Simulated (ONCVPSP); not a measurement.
# La ONCV: all-electron and pseudo phase curves

* Element: lanthanum (La)
* Generator: ONCVPSP 4.0.1
* Type: optimised norm-conserving Vanderbilt (ONCV)
* Functional: PBEsol
* Relativity: scalar-relativistic
* Frozen core: [Kr] 4d10
* Valence charge: 11
* Reference configuration: 5s2 5p6 5d1.5 6s1.5
* Partial waves: 5s+6s: rc 2.45 bohr, ncon 4, nbas 8, qcut 5.6 1/bohr, 2 projectors; 5p: rc 2.75 bohr, ncon 4, nbas 7, qcut 4.3 1/bohr, 1 projector; 5d: rc 3.80 bohr, ncon 4, nbas 9, qcut 4.4 1/bohr, 2 projectors, debl 3.6 Ha; f scattering state at 0.45 Ha: rc 3.65 bohr, ncon 3, nbas 8, qcut 3 1/bohr, 2 projectors, debl 1.6 Ha
* Local potential: polynomial inside 2.35 bohr (lpopt 5, dvloc0 2 Ha)
* Core correction: Teter function fitted to the true core (icmod 2), fcfact 0.3

In the f channel the program set the typed energies aside and used -0.130, 1.470 Ha.

The phase is arctan(r·R′/R) of the radial function R(r), unwrapped; energies in Ha, scanned from -3 to 5 Ha. A pole is an energy at which the radial function vanishes at the test radius. The pseudo phase is shifted by a multiple of π to meet the all-electron one at the reference energy, and phase errors are pseudo minus all-electron; the curves can meet again beyond the range given. Levels narrower than the energy grid can be missing from the lists of poles.

Question: For each channel, where are the poles, and over which energies does the pseudopotential scatter like the atom?

Answer:

| channel | radius (bohr) | reference energy (Ha) | poles, all-electron | poles, pseudo | unbroken range about the reference energy with phases within 0.05 rad | phase error 1 Ha above the reference energy (rad) |
| --- | --- | --- | --- | --- | --- | --- |
| s | 2.49 | -0.13 | -1.18, 3.12 | -1.18, 3.18 | below 4.9 | +0.003 |
| p | 2.79 | -0.79 | -0.59, 2.70 | -0.60, 2.38 | below 0.3 | -0.030 |
| d | 3.85 | -0.10 | 0.06, 1.57, 4.00 | 0.05, 1.59, 4.00 | below 0.3 | -0.036 |
| f | 3.70 | -0.13 | -0.12, 1.06, 2.89 | -0.08, 3.39 | not even at the reference energy | +2.970 |

Note: ghosts flagged at negative energy: f at -213.2 eV; GHOST(+) flagged for f at 172.3 eV, f at 289.3 eV, s at 419.6 eV, f at 433.3 eV, f at 589.5 eV. A true bound ghost makes a file unfit for plane-wave use.

Phases in the s channel:

```tsv
E (Ha)	all-electron	pseudo
-2.98	1.314	1.315
-2.76	1.290	1.290
-2.54	1.256	1.256
-2.32	1.205	1.205
-2.10	1.114	1.114
-1.88	0.893	0.894
-1.66	-0.045	-0.044
-1.44	-1.257	-1.257
-1.22	-1.546	-1.546
-1.00	-1.666	-1.666
-0.78	-1.746	-1.746
-0.56	-1.818	-1.818
-0.34	-1.900	-1.900
-0.12	-2.010	-2.010
0.10	-2.184	-2.184
0.32	-2.505	-2.505
0.54	-3.098	-3.096
0.76	-3.749	-3.746
0.98	-4.126	-4.123
1.20	-4.321	-4.319
1.42	-4.434	-4.432
1.64	-4.508	-4.505
1.86	-4.559	-4.557
2.08	-4.599	-4.596
2.30	-4.630	-4.627
2.52	-4.656	-4.653
2.74	-4.679	-4.675
2.96	-4.699	-4.695
3.18	-4.718	-4.713
3.40	-4.736	-4.730
3.62	-4.755	-4.747
3.84	-4.774	-4.764
4.06	-4.795	-4.782
4.28	-4.819	-4.802
4.50	-4.848	-4.825
4.72	-4.885	-4.852
4.94	-4.936	-4.885
```

Time and hardware: the ONCVPSP run behind this needed 6 s (wall time) on one thread (processor not recorded).
